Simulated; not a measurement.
Minus the highest occupied eigenvalue as an estimate of the ionisation energy, Er40+ to Er59+. The LB94 potential has the -1/r tail that LDA and GGA lack but no energy functional. Method: scalar-relativistic Kohn-Sham, LB94 model potential, spin-polarised, spherical densities, finite nucleus; open shells are filled with parallel spins first (spin-orbit coupling, left out, can overturn this in heavy ions); Fermi nuclear charge, rms radius 5.2516 fm; computed with a radial shooting solver on a logarithmic mesh with Libxc functionals.

species  configuration     HOMO  -e(HOMO) (eV)  <r> (bohr)  IE, NIST (eV)    kind
Er40+        [Ar] 3d10       3d         3159.3       0.198           3157  theory
Er41+         [Ar] 3d9  3d down         3272.2       0.196           3265  theory
Er42+         [Ar] 3d8  3d down         3386.3       0.194           3381  theory
Er43+         [Ar] 3d7  3d down         3501.7       0.192           3505  theory
Er44+         [Ar] 3d6  3d down         3618.1       0.191           3624  theory
Er45+         [Ar] 3d5    3d up         3760.6       0.189           3742  theory
Er46+         [Ar] 3d4    3d up         3881.5       0.187           3916  theory
Er47+         [Ar] 3d3    3d up         4003.7       0.186           4038  theory
Er48+         [Ar] 3d2    3d up         4127.0       0.184           4170  theory
Er49+         [Ar] 3d1    3d up         4251.3       0.183           4294  theory
Er50+             [Ar]       3p         4705.1       0.206           4639  theory
Er51+     [Ne] 3s2 3p5  3p down         4816.7       0.204           4748  theory
Er52+     [Ne] 3s2 3p4  3p down         4928.8       0.203           4866  theory
Er53+     [Ne] 3s2 3p3    3p up         5059.0       0.202           4978  theory
Er54+     [Ne] 3s2 3p2    3p up         5173.4       0.201           5329  theory
Er55+     [Ne] 3s2 3p1    3p up         5288.2       0.200           5455  theory
Er56+         [Ne] 3s2       3s         5721.2       0.204           5695  theory
Er57+         [Ne] 3s1    3s up         5840.2       0.203           5815  theory
Er58+             [Ne]       2p        13165.8      0.0752          12918  theory
Er59+     [He] 2s2 2p5  2p down        13468.9      0.0747          13217  theory

Reference values: NIST Atomic Spectra Database (exp. = measured, semi-emp. = semi-empirical, theory = theoretical value adopted there). Open shells are spherical and high-spin; term and fine-structure splittings are not resolved. Spin-orbit splitting is averaged out at the scalar-relativistic level.

Time and hardware: 20 timed runs behind this took 0.07 to 0.14 s of wall time each (median 0.11 s), on one thread (processor not recorded).
